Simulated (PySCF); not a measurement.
Isomers of C3H14O2Si3, one GFN2-xTB conformer each. Single-point energies are computed at PBE0/pcSseg-1 (PySCF, gas phase, no added dispersion term), electronic only.

Question: Rank them by PBE0/pcSseg-1 energy, lowest first (kcal/mol).
A. `[CH3:1][O:2][CH2:3][O:4][SiH2:5][CH:6]([SiH3:7])[SiH3:8]` with C1–O2–C3–O4 -69°, O2–C3–O4–Si5 -50°, C3–O4–Si5–C6 -177°, O4–Si5–C6–Si7 -178°
B. `[CH3:1][Si@@H:2]([SiH3:3])[CH2:4][O:5][CH2:6][O:7][SiH3:8]` with C1–Si2–C4–O5 -152°, Si2–C4–O5–C6 -179°, C4–O5–C6–O7 67°, O5–C6–O7–Si8 169°
C. `[CH3:1][CH2:2][O:3][Si@@H:4]([OH:5])[SiH2:6][SiH2:7][CH3:8]` with C1–C2–O3–Si4 170°, C2–O3–Si4–O5 -175°, O3–Si4–O5–H -39°, O3–Si4–Si6–Si7 -122°, Si4–Si6–Si7–C8 42°

Answer: C (0.0), A (41.0), B (50.3).

As drawn, the lowest has an O–H bond, which the highest lacks. GFN2-xTB itself gives, in the same order: 0.0, 22.9, 28.2. Both levels put the same isomer lowest; measured from each level's own lowest isomer, the values differ by up to 22.1 kcal/mol (C[Si@@H]([SiH3])COCO[SiH3]: 28.2 against 50.3).

Which frontier levels, dipoles and rotational constants go with these structures?

| SMILES | HOMO (eV, PBE0/pcSseg-1) | LUMO (eV) | dipole (D) | A, B, C (MHz) |
| --- | --- | --- | --- | --- |
| CCO[Si@@H](O)[SiH2][SiH2]C | -7.57 | -0.44 | 1.88 | 1953, 524.3, 496.1 |
| COCO[SiH2]C([SiH3])[SiH3] | -8.11 | 0.27 | 1.54 | 2057, 557.7, 474.2 |
| C[Si@@H]([SiH3])COCO[SiH3] | -8.01 | 0.22 | 1.89 | 2374, 428.3, 379.9 |

Cost: 3 timed runs behind this (PBE0/pcSseg-1 NMR shielding; inputs of 22 atoms) took 88 s to 1.8 min of wall time each, on one thread of Arm Neoverse N1 or Intel Xeon at 2.7 GHz. The hosts were shared with other jobs.
